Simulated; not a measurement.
What each rung costs, and what it gives

Saddle point of CH$_{6}$O$_{2}$Si, closed shell (CH₄O₂Si ([CH3][Si]([O])[OH]) + H₂ → CH₄O₂Si ([CH2][Si]([OH])[OH]) + H₂; bonds formed: H2–H4, O6–H10; bonds broken: H2–H10, C3–H4), PBE0-D4/def2-TZVP structure:

```csv
atom,x (Å),y (Å),z (Å)
Si1,-0.0401,-0.1809,0.7892
H2,-0.9007,-0.0258,-1.8314
C3,0.7508,0.9511,-0.2952
H4,-0.0296,0.3837,-1.3319
O5,0.7257,-1.1713,1.8087
O6,-1.4802,-0.5734,0.2734
H7,1.8348,1.0112,-0.3467
H8,0.2738,1.9306,-0.3242
H9,0.2647,-1.9699,2.0829
H10,-1.3993,-0.3554,-0.8249
```

Barriers are electronic and count from the start structure reached by relaxing down the imaginary mode.

Program: an electronic-structure code. Basis: as named in each row. Cores are frozen in the correlated methods. B3LYP uses VWN-RPA correlation. Extrapolation: Hartree–Fock as exp(−7.88 √X), correlation as X^−2.97.

Times are rough, for one single point on 4 threads of a shared host (Arm Neoverse V2).

The estimate by CCSD(T) at an estimated basis limit (MP2 extrapolated from triple and quadruple zeta, plus CCSD(T) − MP2 in triple zeta) is 242.9 kJ/mol.

```csv
method,basis,time (s),barrier (kJ/mol),method less estimate
HF,STO-3G,under 1,352.7,109.7
PBE-D4,STO-3G,under 1,212.3,-30.7
SPW92,def2-SVP,under 1,128.7,-114.2
PBE-D4,def2-SVP,under 1,176.8,-66.2
B3LYP-D4,6-31G,under 1,236.6,-6.3
PBE0-D4,def2-SVP,under 1,197.0,-45.9
SPW92,def2-TZVPP,under 1,141.6,-101.3
PBE-D4,def2-TZVPP,1,190.4,-52.5
BLYP-D4,def2-TZVPP,1,210.2,-32.8
B3LYP-D4,def2-TZVPP,1,222.9,-20.1
BHLYP-D4,def2-TZVPP,1,246.2,3.2
PBE0-D4,def2-TZVPP,2,208.0,-34.9
CAM-B3LYP-D4,def2-TZVPP,2,231.2,-11.8
CCSD(T),def2-SVP,2,247.9,4.9
r2SCAN-D4,def2-TZVPP,2,205.8,-37.1
r2SCAN0-D4,def2-TZVPP,2,218.1,-24.8
wB97M-V,def2-SVP,2,217.7,-25.3
B2PLYP,def2-TZVPP,3,240.2,-2.7
PBE-QIDH,def2-TZVPP,3,232.6,-10.4
RPA on PBE,def2-TZVPP,3,247.1,4.1
wB97X-V,def2-TZVPP,4,242.3,-0.7
wB97M-V,def2-TZVPP,4,236.1,-6.8
B97M-V,def2-TZVPP,5,214.6,-28.3
MP2,def2-QZVPP,10,245.6,2.6
CCSD(T),def2-TZVPP,48,244.2,1.3
```

All methods are single points on the PBE0-D4 structures.

T1 diagnostic: at most 0.018.

Labels in which every atom is bracketed show which atoms are joined, not bond orders.
